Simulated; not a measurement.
Initial-state core-level shifts of neutral thorium when its valence configuration changes from [Rn] 6d2 7s2. Calculated with a radial shooting solver on a logarithmic mesh with Libxc functionals: Dirac Kohn-Sham, PBE, spin-unpolarised, spherical densities, finite nucleus; open shells fill j = l - 1/2 first; Fermi nuclear charge, rms radius 5.7848 fm. Shifts are changes of the shell-averaged eigenvalues in eV (positive: less bound); the change of the density at the nucleus, which sets a Mossbauer isomer shift, is in e/bohr^3, on a base of 5.217e+06.

valence,3d,4s,4p,4f,density at nucleus
6d2 7s1 7p1,-0.983,-0.985,-0.985,-0.985,-116.4
5f1 6d2 7s1,+5.268,+5.228,+5.219,+5.251,-233.1
6d3 7s1,+1.205,+1.192,+1.192,+1.192,-150.2
6d2 7s0.5 7p1.5,-1.452,-1.455,-1.455,-1.455,-178.6
6d2.5 7s1.5,+0.626,+0.620,+0.620,+0.620,-77.8
6d1 7s2 7p1,-2.379,-2.363,-2.363,-2.363,+54.9
6d2 7s1.5 7p0.5,-0.500,-0.501,-0.501,-0.501,-56.8
5f0.5 6d2 7s1.5,+2.863,+2.839,+2.833,+2.850,-126.4

Timing: 9 timed runs behind this took 0.25 to 0.29 s of wall time each (median 0.27 s), on one thread (processor not recorded).
